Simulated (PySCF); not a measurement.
Species: trans-Ti(SMe2)2F4, C4H12F4S2Ti (singlet state).
Structure used (PBE0-D3(BJ)/def2-SVP), in Å, numbered top down from 1:
```
atom  x, y, z in Å
Ti1   -0.0036    0.0008   -0.0020
S2    -0.1387   -0.0275    2.5692
C3    -1.3218   -1.3813    2.7291
C4    -1.2153    1.4065    2.7702
H5    -2.1363   -1.2280    2.0083
H6    -1.6900   -1.4338    3.7626
H7    -0.7783   -2.2978    2.4675
H8    -2.0407    1.3366    2.0487
H9    -1.5793    1.4589    3.8056
H10   -0.6054    2.2872    2.5319
S11    0.1229   -0.0007   -2.5781
C12    1.2356   -1.4116   -2.7523
C13    1.2728    1.3799   -2.7536
H14    2.0558   -1.3082   -2.0289
H15    1.6031   -1.4710   -3.7857
H16    0.6462   -2.3028   -2.5027
H17    2.0904    1.2551   -2.0308
H18    1.6411    1.4303   -3.7872
H19    0.7074    2.2868   -2.5032
F20    1.7985   -0.0090   -0.0586
F21   -1.8047    0.0181    0.0175
F22    0.0117    1.7972    0.0360
F23   -0.0142   -1.7961    0.0147
```

Level of theory: delta-SCF UKS SCAN, pcX-2 on the ionised atom (unc-x2c-TZVPall on a metal), pcseg-1 elsewhere, spin-free X2C in PySCF. Binding energies are ΔSCF values: E(core-ionised, relaxed orbitals) − E(ground state) at a fixed geometry, referred to the vacuum level.

Some binding energies are withheld.

| atom(s) | bonded to | level | binding energy (eV) |
| --- | --- | --- | --- |
| C3/C4/C12/C13 | S and 3 H | C 1s | 291.45 |
| F20/F21/F22/F23 | Ti | F 1s | ? |
| S2/S11 | 2 C and Ti | S 1s | 2477.84 |
| Ti1 | 4 F and 2 S | Ti 2p3/2 | ? |

Fill in F 1s for F20/F21/F22/F23.

689.87 eV (fluorine bonded to Ti).

Fill in Ti 2p3/2 for Ti1.

463.74 eV (titanium bonded to 4 F and 2 S), with 2p1/2 at 469.46 eV.

Which photon energy gives electrons from Ti 2p3/2 of Ti1 a kinetic energy of 150 eV, and what is their de Broglie wavelength?

hν = 463.74 + 150 = 613.74 eV, recoil neglected; λ = 12.264 Å/√(E/eV) = 1.00 Å.

One atom of each set of topologically equivalent atoms was ionised and stands for the set; in this conformer not all members are related by symmetry, and their own values weren't computed. Not every level is listed. Spin contamination (⟨S²⟩ against 0.75 for a pure doublet) is marked for Ti 2p3/2 of Ti1 (0.87), which makes this value less certain. Spin–orbit and ligand-field terms were added within each 2p shell after the spin-free SCF. 2p1/2 minus 2p3/2 (ligand field included): Ti 5.72 eV. Satellites of the metal's 2p lines aren't described. Isolated species at its PBE0-D3(BJ)/def2-SVP geometry, gas phase. Metal 2p energies of this one-determinant scheme are less reliable than its 1s energies.

Run time: the PySCF run behind this (23 atoms in its input) needed 4.1 min (wall time) on 2 threads of Intel Xeon Platinum 8259CL, with a peak memory of 1.7 GiB. The host was shared with other jobs.
